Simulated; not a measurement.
Compare A (`C1[CH2][Zn][SiH2]1`) with its isomer B (`C[CH]1[SiH2][Zn]1`).

Calculated with an electronic-structure code (gas phase, PBE0-D4/def2-TZVP geometries, no zero-point term in ΔE). CBS: MP2 limit from def2 TZ/QZ plus the TZ coupled-cluster correction, frozen cores. Functionals use def2-TZVPP. B3LYP here is the variant with VWN-RPA as its local correlation; programs differ in this. Scalar relativity is left out up to krypton.

A:

```xyz
10

C    -0.2730   -0.2264   -0.5039
C    -1.2721    0.6633    0.2504
Zn   -0.0337    0.6462    1.8544
Si    1.4746   -0.4222    0.3532
H    -0.6608   -1.2453   -0.5938
H    -0.0803    0.1511   -1.5148
H    -2.2653    0.2326    0.3562
H    -1.3534    1.6680   -0.1645
H     2.5187    0.3723   -0.3638
H     1.9453   -1.8396    0.3266
```

B:

```xyz
10

C    -1.268   -0.431    0.206
C    -0.032   -0.214   -0.623
Si    1.538    0.603    0.180
Zn    0.862    0.948   -2.024
H    -1.069   -1.102    1.055
H    -1.650    0.506    0.616
H    -2.072   -0.891   -0.378
H     0.292   -1.149   -1.107
H     2.288   -0.149    1.242
H     1.110    1.879    0.833
```

Task: Which isomer does CCSD(T)/CBS put lower? Give the gap. (An estimate is asked.)

Result: The calculation gave: A, by 101.3 kJ/mol.

Task: Give E(B) − E(A) in kJ/mol with B3LYP-D4, B3LYP, PBE-D4, HF/def2-TZVPP, ωB97M-V, CCSD(T)/def2-TZVPP, PBE0-D4. (An estimate is asked.)

Result: Computed: B3LYP-D4 103.7, B3LYP 102.3, PBE-D4 100.9, HF/def2-TZVPP 109.7, ωB97M-V 112.7, CCSD(T)/def2-TZVPP 98.2, PBE0-D4 107.5. None reverses the order clearly.

Largest T1 diagnostic: 0.019.

In def2-TZVPP, CCSD(T) changes the Hartree–Fock value by −11.5 kJ/mol (the triples alone add −5.2 kJ/mol) and MP2 by −5.2 kJ/mol. From PBE to PBE0 (25 % exact exchange), in def2-TZVPP and without D4, E(B) − E(A) moves by +6.9 kJ/mol.

Wall-clock times of runs on species here (10 atoms): PBE-D4/def2-TZVPP single point (2 runs), 2.9 to 3.3 s each; PBE0-D4/def2-TZVPP single point (2 runs), 3.3 to 4.4 s each; B3LYP-D4/def2-TZVPP single point (2 runs), 5 to 7 s each; wB97M-V/def2-TZVPP single point (2 runs), 14 to 16 s each; PBE0-D4/def2-TZVP relaxation (2 runs), 24 to 52 s each. They ran on 4 threads of Arm Neoverse V1 or Arm Neoverse V2. The hosts were shared, so the times are rough. The program was a development build.
